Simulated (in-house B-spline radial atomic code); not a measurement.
Ionisation energies with and without relativity, with size and susceptibility from the Dirac run. Dirac energy differences include first-order Breit, QED and recoil terms. NIST's values go from ground level to ground level; the uncertainty of those that are theory runs from under 0.1 % in few-electron ions to several per cent in heavy many-electron ones. Computed with a B-spline radial code for spherical atoms: non-relativistic Hartree-Fock and Dirac-Hartree-Fock, averages of the configuration (point nuclei without relativity, finite nuclei with it).

```json
{"ion": "O", "configuration": "[He] 2s2 2p4", "configuration after": "[He] 2s2 2p3", "ionisation non-relativistic (eV)": "14.581", "ionisation Dirac Breit and QED (eV)": "14.570", "tabulated value (eV)": "13.61806", "tabulated kind": "measured", "radius at density 0.001 (bohr)": "3.205", "diamagnetic susceptibility (10⁻⁶ cm³/mol)": "-8.9188"}
{"ion": "Al", "configuration": "[Ne] 3s2 3p1", "configuration after": "[Ne] 3s2", "ionisation non-relativistic (eV)": "5.498", "ionisation Dirac Breit and QED (eV)": "5.489", "tabulated value (eV)": "5.985769", "tabulated kind": "measured", "radius at density 0.001 (bohr)": "4.599", "diamagnetic susceptibility (10⁻⁶ cm³/mol)": "-26.474"}
{"ion": "Ti", "configuration": "[Ar] 3d2 4s2", "configuration after": "[Ar] 3d2 4s1", "ionisation non-relativistic (eV)": "5.795", "ionisation Dirac Breit and QED (eV)": "5.836", "tabulated value (eV)": "6.82812", "tabulated kind": "measured", "radius at density 0.001 (bohr)": "4.924", "diamagnetic susceptibility (10⁻⁶ cm³/mol)": "-39.413"}
{"ion": "Gd", "configuration": "[Xe] 4f7 5d1 6s2", "configuration after": "[Xe] 4f7 5d1 6s1", "ionisation non-relativistic (eV)": "4.836", "ionisation Dirac Breit and QED (eV)": "5.196", "tabulated value (eV)": "6.1498", "tabulated kind": "measured", "radius at density 0.001 (bohr)": "5.325", "diamagnetic susceptibility (10⁻⁶ cm³/mol)": "-68.727"}
{"ion": "Tb", "configuration": "[Xe] 4f9 6s2", "configuration after": "[Xe] 4f9 6s1", "ionisation non-relativistic (eV)": "?", "ionisation Dirac Breit and QED (eV)": "?", "tabulated value (eV)": "?", "tabulated kind": "measured", "radius at density 0.001 (bohr)": "?", "diamagnetic susceptibility (10⁻⁶ cm³/mol)": "?"}
{"ion": "Ta", "configuration": "[Xe] 4f14 5d3 6s2", "configuration after": "[Xe] 4f14 5d3 6s1", "ionisation non-relativistic (eV)": "?", "ionisation Dirac Breit and QED (eV)": "?", "tabulated value (eV)": "?", "tabulated kind": "measured", "radius at density 0.001 (bohr)": "?", "diamagnetic susceptibility (10⁻⁶ cm³/mol)": "?"}
{"ion": "Pu", "configuration": "[Rn] 5f6 7s2", "configuration after": "[Rn] 5f6 7s1", "ionisation non-relativistic (eV)": "4.207", "ionisation Dirac Breit and QED (eV)": "4.932", "tabulated value (eV)": "6.02576", "tabulated kind": "measured", "radius at density 0.001 (bohr)": "5.328", "diamagnetic susceptibility (10⁻⁶ cm³/mol)": "-81.764"}
```

(1) Fill in the row of Tb.

(2) Fill in the row of Ta.

Answers

(1) ionisation non-relativistic (eV): 4.582; ionisation Dirac Breit and QED (eV): 4.856; tabulated value (eV): 5.8638; radius at density 0.001 (bohr): 5.292; diamagnetic susceptibility (10⁻⁶ cm³/mol): -67.058.

(2) ionisation non-relativistic (eV): 5.731; ionisation Dirac Breit and QED (eV): 6.562; tabulated value (eV): 7.549571; radius at density 0.001 (bohr): 4.963; diamagnetic susceptibility (10⁻⁶ cm³/mol): -57.919.

Run times: 28 timed runs behind this needed 0.03 to 2.5 s of wall time each (median 0.49 s), on one thread (processor not recorded).
